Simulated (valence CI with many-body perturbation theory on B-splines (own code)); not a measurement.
E1 line list for Sg2+

Calculated by valence CI with perturbative core correlation (CI+MBPT): four valence electrons over a frozen Dirac-Fock core [Rn] 5f14, radial functions for each j: 7 s, 7 p, 8 d, 6 f, 4 g, 1 h, with the one-electron correlation potential Σ1 (screened to all orders), the two-electron term Σ2, the three-electron term Σ3, Breit, model QED; selected single and double excitations, second order for the rest, scaled by the run's own slope (own B-spline code, finite nucleus).

No measured levels were compared; by estimate terms of the open shell hold to 2 to 4 % of their energy, and close levels can change places; different configurations can be misplaced against each other by 1,000 to 8,000 cm⁻¹. Among the levels kept, up to 410 cm⁻¹ of a level comes from second order outside the variational space, and about a tenth of that is noise between levels of different J, which matters for small intervals.

Lines 1 to 50 of 564 in falling wavelength, among levels below 12.309 eV, chosen from the strongest by gf and those to the six lowest levels. Wavelengths and rates use the calculated energies, so an error of 2000 cm⁻¹ moves a line at 283.5 nm by 5.7 % and its rate by three times that or more. Electric multipoles are in the length gauge, E1 and E2 with the static RPA response of the core. Weak lines are less certain than strong ones. Lines between different terms over intervals too small for the method are left out, as are lines whose strength nearly cancels. Where a level lies close to another of its J and parity, the split of strength between their lines is uncertain. The highest levels of a list are the least certain.

Levels are named by their leading jj configuration (3d3/2^4 stands for four electrons in 3d with j = 3/2), which in mixed levels can hold well under half, so a name can repeat and another be missing. Letters in brackets count levels of one name in rising energy.

```csv
λ vac (nm),Upper,Lower,A (s⁻¹),S (a.u.)
283.5,(6d3/2^2 7s 7p1/2) J=2 [a],(6d3/2^3 7s) J=2,6.77e+06,3.81e-01
242.6,(6d3/2 6d5/2^2 7p1/2) J=6,(6d3/2 6d5/2^2 7s) J=5 [c],1.25e+07,1.15e+00
241.1,(6d5/2^2 7s 7p1/2) J=4 [b],(6d3/2 6d5/2^2 7s) J=3 [d],3.16e+07,1.97e+00
240.9,(6d5/2^2 7s 7p1/2) J=5,(6d3/2^2 6d5/2^2) J=4 [b],1.58e+07,1.20e+00
237.6,(6d3/2^2 7s 7p1/2) J=3,(6d3/2^2 7s^2) J=2,1.61e+07,7.46e-01
234.9,(6d5/2^3 7p1/2) J=5,(6d5/2^3 7s) J=4 [b],2.52e+07,1.77e+00
234.2,(6d3/2^2 7s 7p1/2) J=1 [a],(6d3/2^2 7s^2) J=2,2.10e+07,4.00e-01
233.4,(6d3/2^2 6d5/2 7p1/2) J=5 [b],(6d3/2^3 6d5/2) J=4,1.97e+07,1.36e+00
233.1,(6d3/2 6d5/2^2 7p1/2) J=5 [a],(6d3/2 6d5/2^2 7s) J=4 [b],6.66e+07,4.58e+00
231.9,(6d5/2^2 7s 7p1/2) J=4 [a],(6d3/2 6d5/2^2 7s) J=3 [a],4.01e+07,2.22e+00
230.7,(6d3/2 6d5/2 7s 7p1/2) J=4 [a],(6d3/2 6d5/2 7s^2) J=3,5.66e+07,3.09e+00
229.3,(6d3/2^2 6d5/2 7p1/2) J=4,(6d3/2^2 6d5/2 7s) J=3 [b],7.00e+07,3.75e+00
228.9,(6d3/2^2 6d5/2 7p1/2) J=5 [a],(6d3/2 6d5/2 7s^2) J=4,9.98e+07,6.50e+00
228.6,(6d3/2 6d5/2^2 7p1/2) J=6,(6d3/2 6d5/2^2 7s) J=5 [b],8.81e+07,6.75e+00
226.8,(6d3/2 6d5/2 7s 7p3/2) J=5 [b],(6d3/2^2 6d5/2^2) J=4 [c],1.90e+07,1.20e+00
226.4,(6d3/2^2 7s 7p1/2) J=3,(6d3/2^3 7s) J=2,4.33e+07,1.74e+00
226.0,(6d3/2^2 7s 7p1/2) J=1 [a],(6d3/2^4) J=0 [a],5.96e+07,1.02e+00
223.5,(6d3/2 6d5/2 7s 7p3/2) J=5 [a],(6d3/2^2 6d5/2^2) J=4 [b],2.08e+07,1.26e+00
223.2,(6d3/2 6d5/2^2 7p3/2) J=5,(6d5/2^3 7s) J=4 [b],1.82e+07,1.10e+00
222.2,(6d5/2^3 7p1/2) J=5,(6d3/2 6d5/2^3) J=5,3.23e+07,1.93e+00
222.0,(6d5/2^2 7s 7p1/2) J=4 [a],(6d3/2^2 6d5/2 7s) J=4 [b],2.87e+07,1.39e+00
219.8,(6d5/2^3 7p1/2) J=5,(6d3/2 6d5/2^3) J=6,1.85e+07,1.06e+00
219.5,(6d3/2 6d5/2 7s 7p1/2) J=3 [b],(6d3/2 6d5/2 7s^2) J=4,3.43e+07,1.25e+00
218.2,(6d3/2^3 7p1/2) J=2,(6d3/2^2 6d5/2 7s) J=1 [a],2.92e+07,7.48e-01
217.1,(6d3/2 6d5/2 7s 7p1/2) J=3 [a],(6d3/2^2 6d5/2 7s) J=2 [a],9.96e+07,3.52e+00
216.4,(6d3/2 6d5/2^2 7p1/2) J=2 [e],(6d5/2^3 7s) J=2 [a],4.37e+07,1.09e+00
216.0,(6d3/2 6d5/2^2 7p1/2) J=5 [a],(6d3/2 6d5/2^2 7s) J=6,2.70e+07,1.48e+00
215.6,(6d3/2^2 7s 7p1/2) J=2 [b],(6d3/2^3 7s) J=1,1.16e+08,2.86e+00
215.3,(6d3/2^2 6d5/2 7p1/2) J=2 [a],(6d3/2^2 6d5/2 7s) J=3 [a],1.66e+07,4.09e-01
214.7,(6d3/2 6d5/2 7s 7p1/2) J=3 [c],(6d3/2^2 6d5/2 7s) J=4 [b],3.51e+07,1.20e+00
214.4,(6d5/2^2 7s 7p1/2) J=4 [c],(6d3/2 6d5/2^2 7s) J=3 [f],3.06e+07,1.34e+00
214.4,(6d3/2^2 7s 7p1/2) J=1 [a],(6d3/2^3 7s) J=1,3.22e+07,4.69e-01
214.0,(6d3/2^2 6d5/2 7p1/2) J=2 [a],(6d3/2^2 6d5/2 7s) J=1 [a],1.00e+08,2.42e+00
213.4,(6d3/2 6d5/2 7s 7p1/2) J=3 [b],(6d3/2^2 6d5/2 7s) J=2 [b],4.10e+07,1.38e+00
212.3,(6d3/2 6d5/2^2 7p1/2) J=4 [b],(6d3/2 6d5/2^2 7s) J=3 [b],6.53e+07,2.78e+00
211.7,(6d3/2 6d5/2^2 7p3/2) J=5,(6d3/2 6d5/2^3) J=5,1.93e+07,9.95e-01
211.5,(6d3/2 6d5/2 7s 7p3/2) J=3 [e],(6d3/2 6d5/2^2 7s) J=2 [d],3.84e+07,1.25e+00
211.1,(6d5/2^2 7s 7p1/2) J=4 [b],(6d3/2^2 6d5/2^2) J=4 [a],3.67e+07,1.53e+00
210.5,(6d3/2 6d5/2^2 7p1/2) J=4 [c],(6d3/2 6d5/2^2 7s) J=3 [c],4.60e+07,1.91e+00
210.4,(6d3/2 6d5/2^2 7p1/2) J=3 [a],(6d3/2 6d5/2^2 7s) J=2 [a],4.77e+07,1.53e+00
207.8,(6d3/2^2 6d5/2 7p1/2) J=5 [b],(6d3/2^2 6d5/2 7s) J=4 [b],4.58e+07,2.23e+00
207.5,(6d3/2^2 7s 7p1/2) J=2 [c],(6d3/2^2 6d5/2 7s) J=2 [a],7.12e+07,1.57e+00
207.5,(6d3/2 6d5/2 7s 7p1/2) J=4 [a],(6d3/2^2 6d5/2 7s) J=3 [a],5.86e+07,2.32e+00
206.9,(6d3/2 6d5/2^2 7p1/2) J=5 [a],(6d3/2^2 6d5/2^2) J=4 [a],2.81e+07,1.35e+00
206.8,(6d3/2 6d5/2^2 7p1/2) J=4 [a],(6d3/2^2 6d5/2^2) J=3 [a],5.86e+07,2.30e+00
206.1,(6d3/2 6d5/2^2 7p1/2) J=2 [a],(6d3/2^2 6d5/2 7s) J=2 [c],4.61e+07,9.96e-01
206.1,(6d3/2^2 6d5/2 7p1/2) J=3 [b],(6d3/2^2 6d5/2 7s) J=2 [c],7.27e+07,2.20e+00
205.1,(6d3/2^2 6d5/2 7p1/2) J=5 [a],(6d3/2^2 6d5/2 7s) J=4 [a],7.03e+07,3.29e+00
204.7,(6d3/2^2 6d5/2 7p3/2) J=4 [d],(6d3/2 6d5/2^3) J=4 [a],5.32e+07,2.03e+00
204.6,(6d3/2 6d5/2 7s 7p1/2) J=2 [b],(6d3/2^3 6d5/2) J=1,7.53e+07,1.59e+00
```

Timing: the run behind this took 5.1 min of wall time on one thread of Intel Xeon at 2.3 GHz. The host was shared with other jobs, which can slow a run.
